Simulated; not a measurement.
```yaml
crystal:
  periodic: [false, false, false]
  atoms:
    - {symbol: Si, position_ang: [0.885778, 0.001126, 0.472365]}
    - {symbol: C, position_ang: [1.115795, 0.028923, 2.369906]}
    - {symbol: H, position_ang: [0.136080, 0.035127, 2.890046]}
    - {symbol: H, position_ang: [1.676911, 0.931273, 2.691399]}
    - {symbol: H, position_ang: [1.679261, -0.863175, 2.714584]}
    - {symbol: C, position_ang: [2.605875, -0.023251, -0.360381]}
    - {symbol: H, position_ang: [3.197019, 0.872310, -0.076433]}
    - {symbol: H, position_ang: [2.514169, -0.034661, -1.465801]}
    - {symbol: H, position_ang: [3.182593, -0.922207, -0.057598]}
    - {symbol: Si, position_ang: [-0.301584, 1.932748, -0.179031]}
    - {symbol: C, position_ang: [-0.950952, 1.748503, -1.958298]}
    - {symbol: C, position_ang: [-1.773842, 2.195570, 0.996989]}
    - {symbol: C, position_ang: [0.837010, 3.455426, -0.093400]}
    - {symbol: H, position_ang: [-1.464211, 2.676282, -2.288797]}
    - {symbol: H, position_ang: [-1.677845, 0.913762, -2.035104]}
    - {symbol: H, position_ang: [-0.125603, 1.544876, -2.671443]}
    - {symbol: H, position_ang: [-2.457081, 1.321730, 0.990532]}
    - {symbol: H, position_ang: [-1.426802, 2.345295, 2.040263]}
    - {symbol: H, position_ang: [-2.361106, 3.091062, 0.702392]}
    - {symbol: H, position_ang: [1.233930, 3.602022, 0.932439]}
    - {symbol: H, position_ang: [1.702636, 3.348307, -0.779090]}
    - {symbol: H, position_ang: [0.287755, 4.377378, -0.380267]}
    - {symbol: Si, position_ang: [-0.308457, -1.933858, -0.154438]}
    - {symbol: C, position_ang: [-2.141488, -1.766525, 0.328761]}
    - {symbol: C, position_ang: [-0.178771, -2.178512, -2.036419]}
    - {symbol: C, position_ang: [0.421974, -3.460168, 0.716695]}
    - {symbol: H, position_ang: [-2.701770, -2.693442, 0.083063]}
    - {symbol: H, position_ang: [-2.623338, -0.926032, -0.212164]}
    - {symbol: H, position_ang: [-2.256196, -1.578549, 1.416317]}
    - {symbol: H, position_ang: [-0.586804, -1.306529, -2.586969]}
    - {symbol: H, position_ang: [0.877834, -2.310841, -2.348183]}
    - {symbol: H, position_ang: [-0.742504, -3.079984, -2.357494]}
    - {symbol: H, position_ang: [1.490250, -3.599514, 0.451208]}
    - {symbol: H, position_ang: [0.357246, -3.361987, 1.819972]}
    - {symbol: H, position_ang: [-0.123773, -4.382491, 0.424359]}
basis:
  gaussian: {orbitals: def2-TZVP}
magnetization: {spin_polarized: true, initial_magnetization: 2}
hamiltonian: {xc: pbe0, dispersion: d4}
scf: {omitted_lower_state_checks: [starts]}
output: {orbitals: {seedname: orbitals}}
```

```sh
$ dft run in.yaml --threads 4 --pin off --events-out ev --progress --plain --max-ram 6963MiB
```

Problem. Does this run fit into the memory that it is given?

Solution. No. It has 503 basis functions, and the program plans for 8 GiB where 7 GiB are given.

Run time: the PBE0-D4/def2-TZVP single point behind this (35 atoms in its input) lasted 4.2 s of wall time on 4 threads of AMD EPYC 9B45. The host was shared with other jobs. The program was a development build.
